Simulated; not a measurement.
Reactions of C2H6GeS (`C[CH2][Ge][SH]`).

Isolated molecules relaxed with PBE0-D4/def2-TZVP; ΔE leaves out vibrations. CBS: MP2 limit from def2 TZ/QZ plus the TZ coupled-cluster correction, frozen cores. This one scheme is used for every species. Functionals use def2-TZVPP. def2 core potentials past Kr. For Br, Ge, In, Se outer-core shells are correlated without core-valence functions, which leaves a few kJ/mol of doubt a bond. Scalar relativity is left out up to krypton. Each species was taken in one conformer, which may not be the lowest.

```tsv
reaction	B2PLYP (eV)	r2SCAN-D4 (eV)	CCSD/CBS(def2) (eV)	ωB97M-V (eV)
`C[CH2][Ge][SH]` + H₂S → `[SH][Ge][SH]` + `CC`	-1.33	-1.34	-1.23	-1.26
`C[CH2][Ge][SH]` → `C[C](=S)[GeH3]`	1.28	1.29	1.33	1.37
`C[CH2][Ge][SH]` + `B[SeH]` → `B[Se]CC` + `[SH][GeH]`	0.21	0.23	0.25	0.22
`C[CH2][Ge][SH]` + NH₃ → `[NH2][Ge][SH]` + `CC`	-1.00	-0.97	-0.92	-0.95
`C[CH2][Ge][SH]` + H–F → `C[CH2][Ge][F]` + H₂S	-0.14	-0.06	-0.06	-0.15
`C[CH2][Ge][SH]` + `[CH3][In]([OH])[Cl]` → `CC[O][In]([CH3])[Cl]` + `[SH][GeH]`	0.61	0.62	0.66	0.61
`C[CH2][Ge][SH]` + CH₃OH → `C[CH2][Ge][O]C` + H₂S	0.11	0.17	0.14	0.13
`C[CH2][Ge][SH]` + HBr → `[SH][Ge][Br]` + `CC`	-1.67	-1.65	-1.56	-1.60
`C[CH2][Ge][SH]` + HCl → `C[CH2][Ge][Cl]` + H₂S	-0.25	-0.20	-0.25	-0.27
`C[CH2][Ge][SH]` + H₂ → `[SH][GeH]` + `CC`	-0.44	-0.35	-0.38	-0.39
```

(1) Give the CCSD(T)/CBS values in the same order. (Estimate.)

Largest T1 diagnostic: 0.015, for `[SH][GeH]`.

Results:

(1) Computed: -1.23, 1.29, 0.25, -0.89, -0.01, 0.69, 0.15, -1.54, -0.21, -0.31 eV.

Wall-clock times of runs on species here (2 to 14 atoms): PBE0-D4/def2-TZVPP single point (21 runs), 0.05 to 7.5 s each on 2 to 4 threads, plus one NVIDIA H100 GPU for 2 of the runs; PBE0-D4/def2-TZVP vibrational analysis (17 runs), 0.15 s to 3.1 min each on 2 to 4 threads, plus one NVIDIA H100 GPU for one of the runs. They ran on various AMD EPYC, Arm Neoverse and Intel Xeon processors (where recorded). Some hosts and some GPUs were shared with other jobs. The program was a development build.
